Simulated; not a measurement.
`FC(F)(F)B(Cl)Cl` + H₂O → `OB(Cl)Cl` + `FC(F)F`  (formal hydrolysis of a B–C bond)

Gas-phase electronic energies from the program, PBE0-D4/def2-TZVP geometries. CCSD(T)/CBS is the MP2 limit (def2-TZVPP, def2-QZVPP) plus CCSD(T) − MP2 in def2-TZVPP, frozen cores. This one scheme is used for every species. DFT in def2-TZVPP. Each species was taken in one conformer, which may not be the lowest.

`FC(F)(F)B(Cl)Cl`:

```xyz
7

F     1.250   -0.432   -1.105
C     0.460   -0.553   -0.025
F    -0.208   -1.711   -0.143
F     1.258   -0.663    1.040
B    -0.566    0.694    0.060
Cl   -1.687    0.898   -1.233
Cl   -0.507    1.767    1.406
```

H₂O:

Cartesian coordinates in Å:
```
O 0.218 -0.266 0.183
H 0.500 0.586 -0.158
H -0.717 -0.320 -0.025
```

`OB(Cl)Cl`:

```xyz
5

O    -0.749    0.124   -0.786
B     0.284   -0.127    0.031
Cl    1.667   -0.983   -0.601
Cl    0.267    0.388    1.715
H    -1.468    0.599   -0.358
```

`FC(F)F`:

Z-matrix (Å, degrees):
```
C
F 1 1.331
F 1 1.331 2 108.5
F 1 1.331 2 108.5 3 -117.7
H 1 1.093 2 110.4 3 121.1
```

```
 level  ΔE (kJ/mol)
   PBE       -154.4
revPBE       -155.4
```

What does CCSD(T)/CBS give? (An estimate is asked.)

The program gave: -154.7 kJ/mol. The listed levels differ from it by 0.3, -0.7 kJ/mol.

Largest T1 diagnostic among the species: 0.013.

From r2SCAN to r2SCAN0 (25 % exact exchange), in def2-TZVPP and without D4, ΔE moves by −5.0 kJ/mol. The D4 term adds +7.0 kJ/mol with B3LYP and +4.0 kJ/mol with PBE0; it sums over pairs of atoms, weighted by their polarisabilities, and B3LYP, whose exchange is more repulsive, gets the larger term.

B3LYP here is the variant with VWN-RPA as its local correlation; programs differ in this.

CCSD(T)/CBS has its own doubt, a few kJ/mol and more with outer-core shells, so smaller differences from it don't rank the levels.

Wall-clock times of runs on species here (3 to 7 atoms): PBE0-D4/def2-TZVPP single point (4 runs), 0.2 to 3.7 s each on 2 to 4 threads; CCSD(T)/def2-QZVPP single point (3 runs), 1.4 to 44 s each on 2 to 4 threads, plus one NVIDIA H100 GPU for one of the runs; PBE0-D4/def2-TZVP relaxation (4 runs), 0.8 to 32 s each on 2 to 4 threads; PBE0-D4/def2-TZVP vibrational analysis (4 runs), 0.8 s to 2.5 min each on 2 to 4 threads. They ran on various AMD EPYC and Arm Neoverse processors (where recorded). Some hosts and some GPUs were shared, and the program was a development build.
